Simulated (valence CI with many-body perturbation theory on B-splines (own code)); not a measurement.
Ts¹¹¹⁺: E2, M1, M2 decay

Method: configuration interaction combined with many-body perturbation theory (CI+MBPT): four valence electrons over a frozen Dirac-Fock core [He], radial functions for each j: 11 s, 11 p, 10 d, 8 f, 5 g, 2 h, with the one-electron correlation potential Σ1, the two-electron term Σ2, the three-electron term Σ3, Breit, model QED; selected CI, second order for the rest, scaled by the run's own slope (own B-spline code, finite nucleus).

No measured spectrum was set against this ion. As an estimate, large intervals hold to a few tenths of a per cent, small ones and those within an open d or f shell to about a per cent. Among the levels kept, up to 1500 cm⁻¹ of a level comes from second order outside the variational space, and about a tenth of that is noise between levels of different J, which matters for small intervals. The start configuration was taken from a lighter ion of the sequence.

Lines 1 to 28 of 28 in falling wavelength, among levels below 3548.5 Ry, chosen from the decays that carry over 1 % of a level's rate. Wavelengths and rates use the calculated energies. Electric multipoles are in the length gauge with retardation, E1 and E2 with the static RPA response of the core. M1 uses the relativistic operator with retardation. S is in atomic units (e²a₀⁴ for E2 and M2, e²a₀⁶ for E3), for M1 in squared Bohr magnetons. Weak lines are less certain than strong ones. Lines between different terms over intervals too small for the method are left out, as are lines whose strength nearly cancels.

Levels are named by their leading jj configuration (3d3/2^4 stands for four electrons in 3d with j = 3/2), which in mixed levels can hold well under half, so a name can repeat and another be missing. Letters in brackets count levels of one name in rising energy.

```
λ vac (Å)                       Upper                       Lower  Type   A (s⁻¹)  S (a.u.)
   0.8558      (2s^2 2p1/2 2p3/2) J=1          (2s^2 2p1/2^2) J=0    M1  1.45e+13  1.01e+00
   0.8557  (2s 2p1/2 2p3/2^2) J=2 [a]      (2s 2p1/2^2 2p3/2) J=2    M1  1.70e+13  1.97e+00
   0.8555      (2s^2 2p1/2 2p3/2) J=2          (2s^2 2p1/2^2) J=0    E2  6.68e+11  1.37e-06
   0.8455          (2s^2 2p3/2^2) J=2      (2s^2 2p1/2 2p3/2) J=2    M1  1.11e+13  1.24e+00
   0.8455          (2s^2 2p3/2^2) J=2      (2s^2 2p1/2 2p3/2) J=2    E2  1.21e+12  2.34e-06
   0.8452          (2s^2 2p3/2^2) J=2      (2s^2 2p1/2 2p3/2) J=1    M1  1.10e+13  1.23e+00
   0.8380          (2s^2 2p3/2^2) J=0      (2s^2 2p1/2 2p3/2) J=2    E2  1.79e+12  6.62e-07
   0.8377          (2s^2 2p3/2^2) J=0      (2s^2 2p1/2 2p3/2) J=1    M1  2.25e+13  4.91e-01
   0.8362            (2s 2p3/2^3) J=2  (2s 2p1/2 2p3/2^2) J=2 [a]    M1  1.77e+13  1.92e+00
   0.8292      (2s 2p1/2^2 2p3/2) J=2          (2s^2 2p1/2^2) J=0    M2  1.99e+11  3.49e-07
   0.6047      (2s 2p1/2^2 3p1/2) J=0      (2s 2p1/2^2 2p3/2) J=1    M1  8.34e+12  6.84e-02
   0.6000      (2s^2 2p1/2 3p1/2) J=1      (2s^2 2p1/2 2p3/2) J=2    E2  1.66e+13  3.46e-06
   0.6000      (2s^2 2p1/2 3p1/2) J=1      (2s^2 2p1/2 2p3/2) J=2    M1  7.11e+12  1.71e-01
   0.5999      (2s^2 2p1/2 3p1/2) J=1      (2s^2 2p1/2 2p3/2) J=1    E2  1.66e+13  3.46e-06
   0.5999      (2s^2 2p1/2 3p1/2) J=1      (2s^2 2p1/2 2p3/2) J=1    M1  1.43e+12  3.43e-02
   0.5994      (2s 2p1/2^2 3p1/2) J=0      (2s 2p1/2^2 2p3/2) J=2    E2  3.33e+13  2.30e-06
   0.5959      (2s^2 2p1/2 3p1/2) J=0      (2s^2 2p1/2 2p3/2) J=2    E2  3.26e+13  2.19e-06
   0.5958      (2s^2 2p1/2 3p1/2) J=0      (2s^2 2p1/2 2p3/2) J=1    M1  8.07e+12  6.32e-02
   0.5000      (2s 2p1/2^2 3p3/2) J=2      (2s 2p1/2^2 2p3/2) J=1    E2  6.97e+12  9.73e-07
   0.4964      (2s 2p1/2^2 3p3/2) J=2      (2s 2p1/2^2 2p3/2) J=2    E2  1.67e+13  2.25e-06
   0.4960      (2s^2 2p1/2 3p3/2) J=2      (2s^2 2p1/2 2p3/2) J=2    E2  1.67e+13  2.24e-06
   0.4959      (2s^2 2p1/2 3p3/2) J=1      (2s^2 2p1/2 2p3/2) J=2    E2  1.20e+13  9.63e-07
   0.4959      (2s^2 2p1/2 3p3/2) J=2      (2s^2 2p1/2 2p3/2) J=1    E2  7.23e+12  9.68e-07
   0.4958      (2s^2 2p1/2 3p3/2) J=1      (2s^2 2p1/2 2p3/2) J=1    E2  1.21e+13  9.69e-07
   0.3140      (2s^2 2p1/2 3p3/2) J=2          (2s^2 2p1/2^2) J=0    E2  2.32e+13  3.16e-07
   0.3139      (2s^2 2p1/2 3p3/2) J=1          (2s^2 2p1/2^2) J=0    M1  9.46e+12  3.25e-02
   0.3096      (2s 2p1/2^2 3d3/2) J=2          (2s^2 2p1/2^2) J=0    E2  2.35e+14  2.98e-06
   0.3033      (2s 2p1/2^2 3d5/2) J=2          (2s^2 2p1/2^2) J=0    E2  3.70e+14  4.23e-06
```

The run behind this took 2.1 min of wall time on one thread of Intel Xeon Platinum 8259CL (Skylake/Cascade Lake). The host was shared, so the time is rough.
